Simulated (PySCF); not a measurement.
C2H10AlNO (SMILES CNC.[OH][AlH2]), singlet, at a GFN2-xTB geometry (such geometries of metal compounds can be far from the true shape). Base run: CAMB3LYP/6-31G, polarisability (PySCF).

Here is a job for PySCF.
```python
from pyscf import gto, scf, dft
from pyscf.prop import polarizability

mol = gto.M(
    atom='''
Al   -0.29674755   -0.61384330   -1.01914501
H     0.89489649   -1.60003529   -0.87607340
H    -1.74893362   -1.14589670   -0.85223159
O    -0.09689817    0.67312926   -2.03291056
H     0.01240087    1.34258814   -2.69211692
C     1.11145169    0.94404959    1.04062335
N    -0.15775132    0.25764147    0.85924957
C    -0.37184445   -0.76810834    1.86734763
H     1.22053194    1.35391160    2.05029717
H     1.91544942    0.23330077    0.85137669
H     1.19231011    1.74735216    0.31119287
H    -0.91386980    0.93701849    0.92714473
H    -0.37497140   -0.35866113    2.88253098
H     0.42097546   -1.50903768    1.77986074
H    -1.31927000   -1.26474925    1.66761546
''',
    basis='6-31g',
    verbose=4,
)

mf = dft.RKS(mol)
mf.xc = 'camb3lyp'
mf.kernel()
alpha = mf.Polarizability().polarizability()[2, 2]
print('alpha_zz =', alpha)
```

Variants of this job, named by their change:

```csv
change,alpha_zz (bohr³),basis functions,core-seconds (rough)
base,51.41,69,60
finite field (a.u.) = 0.001; conv_tol = 1e-11,51.41,69,80
finite field (a.u.) = 2e-4; conv_tol = 1e-11,51.41,69,80
finite field (a.u.) = 0.05; conv_tol = 1e-11,53.71,69,100
functional = pbe0,52.63,69,30
"functional = lda,vwn",…,69,20
finite field (a.u.) = 0.005; conv_tol = 1e-11,51.43,69,90
functional = hf,46.19,69,2
finite field (a.u.) = 2e-4; conv_tol = 1e-6,50.64,69,40
basis = 6-31G*,…,…,100
basis = def2-SVP,56.98,124,100
basis = STO-3G,27.11,39,20
```

**Question.** Complete the blanks.

**Answer.** 
- functional = lda,vwn, alpha_zz (bohr³): 57.66
- basis = 6-31G*, alpha_zz (bohr³): 55.07
- basis = 6-31G*, basis functions: 94

Finite-field rows take the second difference of the energy in a field along z; a small field with loose convergence shows SCF noise divided by the square of the field, and a large one adds hyperpolarisability.
